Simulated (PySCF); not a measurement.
Compound: C₆H₉FOSi.
Z-matrix (Å and degrees, GFN2-xTB geometry), rows numbered from 1:
```
C 
C   1  1.3232
C   2  1.4703  1  123.59
C   3  1.4772  2  119.82  1  -156.24
C   4  1.3081  3  147.41  2    59.48
C   4  1.4630  3   63.20  2  -111.76
O   6  1.3715  3  124.47  4  -110.98
Si  7  1.6063  6  137.49  3    36.56
F   8  1.5988  7  100.57  6   162.70
H   1  1.0757  2  121.84  3   179.80
H   1  1.0775  2  121.70  3    -0.01
H   2  1.0814  1  120.54  3  -179.36
H   3  1.0854  2  113.79  1    -9.16
H   5  1.0786  4  121.55  3     8.55
H   5  1.0783  4  121.53  3  -172.63
H   6  1.0875  3  115.08  4   108.99
H   8  1.4536  7  112.17  6   -84.86
H   8  1.4549  7  114.18  6    48.91
```

NICS is the negative of the GIAO shielding at a point without a nucleus: at the ring centre (0) and 1 Å above and below it (1); zz is the component along the ring normal. Level: GIAO PBE0/pcSseg-1 (PySCF, non-relativistic, gas phase) on the GFN2-xTB geometry, one conformer.

Ring bond lengths (Å), with Mayer bond orders in brackets: C3–C4 1.477 (0.86), C4–C6 1.463 (0.90), C6–C3 1.541 (0.88).

Problem. What do the NICS probes read (ppm)?

Solution. 
| ring | type | NICS(0) | NICS(1), two faces | NICS(1)zz, two faces | rms pucker (Å) | centre to ring atoms, mean (Å) |
| --- | --- | --- | --- | --- | --- | --- |
| C3–C4–C6 | 3-membered carbocycle; formal bonds all single | -25.1 | -5.7 / -8.4 | -13.6 / -19.7 | 0.00 | 0.86 |

Problem. What do they say, and how far can they be read as aromaticity?

Solution. 
- C3–C4–C6: mean NICS(1)zz -16.7 ppm, shielded. C3, C6 have four or more neighbours, and the NICS criterion for π rings isn't applied. The two faces differ by 6.1 ppm, so no symmetry operation interchanges them. NICS(0) lies 18 ppm below the mean NICS(1).

Problem. What is the mean of the two in-plane components of NICS at the second NICS(1) probe listed for ring C3–C4–C6, 1 Å off the ring?

Solution. The isotropic value is a third of the trace: (3 × -8.4 − (-19.7))/2 = -2.8 ppm.

Problem. What are the shieldings of the ring atoms and their hydrogens in the same run (means over atoms taken as equivalent)?

Solution. 
| atoms | environment | σ isotropic (ppm) | principal values of the symmetric part, first atom (ppm) |
| --- | --- | --- | --- |
| C3 | allylic carbon | 152.4 | 117.7, 135.8, 203.6 |
| C4 | fully substituted alkene carbon | 41.3 | -51.6, -11.5, 187.0 |
| C6 | sp3 carbon bound to oxygen | 129.8 | 85.7, 113.4, 190.4 |
| H13 | methine hydrogen | 29.38 | 24.1, 27.6, 36.4 |
| H16 | methine hydrogen | 27.26 | 21.4, 26.5, 33.9 |

Time and hardware: the PBE0/pcSseg-1 NMR shielding run behind this (18 atoms in its input) took 81 s of wall time on one thread of Arm Neoverse N1, with a peak memory of 0.93 GiB. The host was shared, so the time is rough.
